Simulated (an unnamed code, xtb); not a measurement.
**C4H5ClF2: 10 structures ranked**

10 gas-phase structures of C4H5ClF2, from a drawn sample of its isomers (lower ones may exist). Each was relaxed with GFN2-xTB; where two conformers were screened, the lower at r2SCAN-D4/def2-SVP is listed:

A. `C/C=C(/F)[C@H](F)Cl`, a singlet
B. `FC(F)=CCCCl`, a singlet
C. `C=C(C)C(F)(F)Cl`, a singlet
D. `F/C=C(\CF)CCl`, a singlet
E. `C/C(=C/F)[C@H](F)Cl`, a singlet
F. `C/C(F)=C\[C@H](F)Cl`, a singlet
G. `C/C(Cl)=C(/F)CF`, a singlet
H. `FC(F)/C=C/CCl`, a singlet
I. `F[C@@H]1C[C@]1(F)CCl`, a singlet
J. `F[C@@H]1C[C@@H](F)C1Cl`, a singlet

Q: Estimate their order in r2SCAN-D4/def2-SVP energy at these geometries, lowest first.

A: Calculated order at r2SCAN-D4/def2-SVP: C (0.0), B (28.6), F (30.9), H (30.9), E (37.4), A (52.1), G (57.0), D (61.7), J (62.1), I (81.9) kJ/mol. Less than 1 kcal/mol parts B and F; F and H; D and J, so the order within those pairs means little.

Energies above the lowest of each column, in kJ/mol; the last columns are at B3LYP-D3(BJ)/def2-SVP geometries and were run for some of them only (a dash: not run or not comparable):

```json
{"structure": "C", "GFN2-xTB": "22.9", "HF/STO-3G": "46.8", "r2SCAN-D4/def2-SVP": "0.0", "B3LYP-D3(BJ)/def2-SVP": "0.0", "CCSD(T)/def2-SVP + ΔMP2/def2-TZVPP": "0.0"}
{"structure": "B", "GFN2-xTB": "24.7", "HF/STO-3G": "38.9", "r2SCAN-D4/def2-SVP": "28.6", "B3LYP-D3(BJ)/def2-SVP": "23.5", "CCSD(T)/def2-SVP + ΔMP2/def2-TZVPP": "25.6"}
{"structure": "F", "GFN2-xTB": "23.4", "HF/STO-3G": "63.1", "r2SCAN-D4/def2-SVP": "30.9", "B3LYP-D3(BJ)/def2-SVP": "26.1", "CCSD(T)/def2-SVP + ΔMP2/def2-TZVPP": "29.0"}
{"structure": "H", "GFN2-xTB": "38.5", "HF/STO-3G": "83.9", "r2SCAN-D4/def2-SVP": "30.9", "B3LYP-D3(BJ)/def2-SVP": "22.8", "CCSD(T)/def2-SVP + ΔMP2/def2-TZVPP": "14.1"}
{"structure": "E", "GFN2-xTB": "28.1", "HF/STO-3G": "66.1", "r2SCAN-D4/def2-SVP": "37.4", "B3LYP-D3(BJ)/def2-SVP": "32.1", "CCSD(T)/def2-SVP + ΔMP2/def2-TZVPP": "31.4"}
{"structure": "A", "GFN2-xTB": "35.8", "HF/STO-3G": "77.2", "r2SCAN-D4/def2-SVP": "52.1", "B3LYP-D3(BJ)/def2-SVP": "44.9", "CCSD(T)/def2-SVP + ΔMP2/def2-TZVPP": "–"}
{"structure": "G", "GFN2-xTB": "21.6", "HF/STO-3G": "82.0", "r2SCAN-D4/def2-SVP": "57.0", "B3LYP-D3(BJ)/def2-SVP": "–", "CCSD(T)/def2-SVP + ΔMP2/def2-TZVPP": "–"}
{"structure": "D", "GFN2-xTB": "38.4", "HF/STO-3G": "85.4", "r2SCAN-D4/def2-SVP": "61.7", "B3LYP-D3(BJ)/def2-SVP": "–", "CCSD(T)/def2-SVP + ΔMP2/def2-TZVPP": "–"}
{"structure": "J", "GFN2-xTB": "0.0", "HF/STO-3G": "0.0", "r2SCAN-D4/def2-SVP": "62.1", "B3LYP-D3(BJ)/def2-SVP": "–", "CCSD(T)/def2-SVP + ΔMP2/def2-TZVPP": "–"}
{"structure": "I", "GFN2-xTB": "37.5", "HF/STO-3G": "80.3", "r2SCAN-D4/def2-SVP": "81.9", "B3LYP-D3(BJ)/def2-SVP": "–", "CCSD(T)/def2-SVP + ΔMP2/def2-TZVPP": "–"}
```

CCSD(T)/def2-SVP + ΔMP2/def2-TZVPP puts C lowest of those it was run on; GFN2-xTB picks J, HF/STO-3G picks J. CCSD(T)/def2-SVP + ΔMP2/def2-TZVPP orders those it was run on as C (0.0), H (14.1), B (25.6), F (29.0), E (31.4) kJ/mol. Less than 1 kcal/mol parts B and F; F and E, so the order within those pairs means little. Flexible structures stand in one conformer each, not always the lowest. Frequencies (GFN2-xTB) were run for B, C, E, F, H alone. ΔMP2 is the change of the MP2 energy from the smaller to the larger basis.

Over these structures GFN2-xTB departs from r2SCAN-D4/def2-SVP by 19.3 kJ/mol on average once a common shift is removed. The r2SCAN-D4/def2-SVP energy: about 2.2 s on a shared host (unnamed code, xtb 6.7.1).

Hardware used for the timed runs behind this: 2 threads of Intel Xeon at 2.7 GHz. The machines were shared with other jobs. The unnamed code was a development build.
